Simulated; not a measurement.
Reaction (redistribution): `[F][Zn][BH][SiH3]` + `C[B-]1(Cl)OC(C(F)(F)F)=CC(C(F)(F)F)=[O+]1` → `[F][Zn-]1[O]C(C(F)(F)F)=CC(C(F)(F)F)=[O+]1` + `CB(Cl)B[SiH3]`

Calculated with an electronic-structure code (gas phase, PBE0-D4/def2-TZVP geometries, no zero-point term in ΔE). CCSD(T)/CBS is the MP2 limit (def2-TZVPP, def2-QZVPP) plus CCSD(T) − MP2 in def2-TZVPP, frozen cores. DFT in def2-TZVPP. B3LYP here is the variant with VWN-RPA as its local correlation; programs differ in this. Scalar relativity is left out up to krypton. Each species was taken in one conformer, which may not be the lowest.

(1) Is it downhill or uphill in electronic energy at CCSD(T)/CBS, and by how much? (Best estimate.)

(2) What do these levels give: B3LYP-D4, B2PLYP, r2SCAN, MP2/def2-TZVPP, HF/def2-QZVPP, HF/CBS(def2)? (Estimate.)

Largest T1 diagnostic among the species: 0.016.

## Answers

(1) The calculation gave: Uphill: ΔE = +4.8 kcal/mol.

(2) Computed: B3LYP-D4 6.7, B2PLYP 5.8, r2SCAN 6.9, MP2/def2-TZVPP 9.3, HF/def2-QZVPP -6.8, HF/CBS(def2) -7.0 kcal/mol.

From PBE to PBE0 (25 % exact exchange), in def2-TZVPP and without D4, ΔE moves by −2.1 kcal/mol. The D4 term adds +1.5 kcal/mol with B3LYP and +0.9 kcal/mol with PBE0; it sums over pairs of atoms, weighted by their polarisabilities, and B3LYP, whose exchange is more repulsive, gets the larger term. In def2-TZVPP, CCSD(T) changes the Hartree–Fock value by +11.9 kcal/mol (the triples alone add +1.6 kcal/mol) and MP2 changes it by +14.7 kcal/mol.

Wall-clock times of runs on species here (8 to 20 atoms): PBE0-D4/def2-TZVPP single point (4 runs), 2.6 to 18 s each on 4 to 11 threads, plus one NVIDIA H100 GPU for 2 of the runs; PBE0-D4/def2-TZVP vibrational analysis (2 runs), 2.4 to 2.5 min each on 4 to 11 threads, plus one NVIDIA H100 GPU for one of the runs. They ran on various AMD EPYC, Arm Neoverse and Intel Xeon processors (where recorded). Some hosts were shared with other jobs. The program was a development build.
